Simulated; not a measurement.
C₃H₁₀Se₃Si (`C[Se][SiH]([Se]C)[Se]C`) from Hartree–Fock to CCSD(T)

```xyz
17

C     2.2427    1.3819   -1.8805
Se    0.3797    0.8963   -2.2469
Si   -0.3681    0.7475   -0.1153
Se   -2.5268    0.0675   -0.1402
C    -2.2182   -1.7231   -0.8668
Se    0.9946   -0.6781    1.0120
C     0.2610   -0.2980    2.7872
H     2.7239    1.4769   -2.8527
H     2.7300    0.6036   -1.2987
H     2.2848    2.3340   -1.3559
H    -0.3899    2.0578    0.5903
H    -1.9891   -1.6621   -1.9277
H    -3.1409   -2.2796   -0.7138
H    -1.4012   -2.1958   -0.3243
H     0.7679   -0.9657    3.4815
H    -0.8083   -0.4998    2.7916
H     0.4578    0.7366    3.0602
```

Charge 0, multiplicity 1. Correlated methods include outer-core shells of Se, which these sets cover unevenly. Scalar relativity is left out up to krypton. All single points use the PBE0-D4/def2-TZVP geometry. It is one conformer, not always the lowest. Frozen core, restricted reference, the Gaussian-basis code of the program.

```csv
basis,HF (Eh),MP2 corr.
def2-SVP,-7606.89694,-1.24122
def2-TZVPP,-7608.03018,-1.48022
def2-QZVPP,-7608.18613,-2.43433
```

(1) Estimate the CCSD correlation energy and the (T) correction in each basis where they were run (hartree).

Results:

(1) 
```tsv
basis	CCSD corr.	(T)
def2-SVP	-1.29942	-0.03948
def2-TZVPP	-1.53323	-0.06372
```

Wall-clock times of runs on this molecule (17 atoms): PBE0-D4/def2-TZVPP single point, 3 s; CCSD(T)/def2-TZVPP single point, 69 s. They ran on one NVIDIA H100 GPU, with 4 threads of AMD EPYC 7R13. The hosts and some GPUs were shared with other jobs. The program was a development build.
